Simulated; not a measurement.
Reactions of CH$_{4}$Cl$_{2}$Si (`C[SiH](Cl)Cl`).

Calculated with an electronic-structure code (gas phase, PBE0-D4/def2-TZVP geometries, no zero-point term in ΔE). CCSD(T)/CBS is the MP2 limit (def2-TZVPP, def2-QZVPP) plus CCSD(T) − MP2 in def2-TZVPP, frozen cores. This one scheme is used for every species. Open shells (•) are unrestricted, without spin–orbit coupling. For Ga, Ge outer-core shells are correlated without core-valence functions, which leaves a few kJ/mol of doubt a bond. Scalar relativity is left out up to krypton. One conformer a species, not always the lowest.

Task: Order these by ΔE at CCSD(T)/CBS, lowest first. (Best estimate.)
A. `C[SiH](Cl)Cl` + `[CH3][GeH2][O]C=S` → `C[SiH](Cl)OC=S` + `[CH3][GeH2][Cl]`
B. `C[SiH](Cl)Cl` + `O[SiH2]OCF` → `O[SiH2]O[SiH](Cl)Cl` + `CCF`
C. `C[SiH](Cl)Cl` + `[F][Ge]([F])([F])[c]1ccccc1` → `C[Si](Cl)(Cl)c1ccccc1` + `[F][GeH]([F])[F]`
D. `C[SiH](Cl)Cl` + `F[SiH3]` → `F[SiH2][SiH](Cl)Cl` + CH₄
E. `C[SiH](Cl)Cl` + `NBF` → `CNBF` + dichlorosilane
F. `C[SiH](Cl)Cl` + `C[CH2][Ga]([Cl])[Cl]` → `C[Si](Cl)(Cl)Cl` + `C[CH2][GaH][Cl]`
G. `C[SiH](Cl)Cl` + `[SiH3]`• → `[CH2][SiH](Cl)Cl`• + SiH₄

Result: B (-1.48 eV), A (-0.35 eV), C (-0.02 eV), D (+0.20 eV), F (+0.30 eV), G (+0.55 eV), E (+0.94 eV).

Largest T1 diagnostic: 0.015, for `[CH3][GeH2][O]C=S`.

Wall times of runs on species here: PBE0-D4/def2-TZVP vibrational analysis (17 runs), 1.7 s to 4.5 min each. They ran on 2 to 4 threads of various AMD EPYC, Arm Neoverse and Intel Xeon processors (where recorded), plus one NVIDIA H100 GPU for one of the runs. Some shared hosts and GPUs; development build.
